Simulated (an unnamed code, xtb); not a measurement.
PBE against PBE0 for ClH5O2Si2 (SMILES O[Si](O)([SiH3])Cl), multiplicity 1. Each level is taken at its own relaxed geometries (xtb for GFN2-xTB; the unnamed code for the rest; where no basis is named, def2-TZVP; DFT functionals carry a dispersion term only where D3 is named).

The structure compared is the lowest at PBE0 among those that both levels reach and that pass the checks made (modes over 15 cm⁻¹, clear bonding, no singlet with degenerate open orbitals and, where defined, T1 under 0.022 for singlets or 0.03 for open shells and <S²> within 0.1 of the pure value). Its geometry at PBE0:

```xyz
10

O      0.1514    -0.2038     1.9334
Si     0.5659     0.0214     0.3643
O      1.5381    -1.2012    -0.0922
Si    -1.2320     0.0822    -1.1212
Cl     1.5612     1.8389     0.2722
H      0.0009     0.5772     2.4688
H      2.2787    -1.4297     0.4745
H     -1.9834    -1.1994    -1.0729
H     -0.7424     0.3216    -2.5029
H     -2.1382     1.1925    -0.7241
```
Charge 0, spin multiplicity 1.

```tsv
quantity	GFN2-xTB	PBE	PBE0	PBE − PBE0
O[Si](O)([SiH3])Cl (C1) above O[Si](O)([SiH3])Cl (C1) [another conformation, Cl–Si–O–H torsions 48/175° against 29/68°] (kcal/mol)	-	1.0	1.0	0.0
mean Cl–Si bond (Å)	2.054	2.093	2.074	+0.019
mean O–H bond (Å)	0.954	0.971	0.959	+0.012
mean O–Si bond (Å)	1.624	1.652	1.633	+0.019
mean Si–H bond (Å)	1.467	1.495	1.486	+0.009
mean Si–Si bond (Å)	2.293	2.343	2.333	+0.010
highest mode (cm⁻¹)	3688	3757	3920	-163
harmonic zero-point energy (kcal/mol)	33.06	33.62	34.84	-1.22
```

A dash: that level gave no like point that passes the checks.

Energy differences are electronic, without zero-point terms. The ab initio and DFT runs are restricted. Only some starts were tried; other isomers or loose complexes may lie lower. Modes are matched by rank, not by symmetry. 

PBE0 is itself an approximate functional, so these are differences between two approximations. Differences are taken before rounding.
Bonds are judged by distance (1.2 times the sum of covalent radii, 1.32 for bridging hydrogen, 1.5 where pieces are held stiffly; atoms across a flat four-ring of two O, N, S or halogen bridges, and doubly bridged s-block atoms, are not joined).
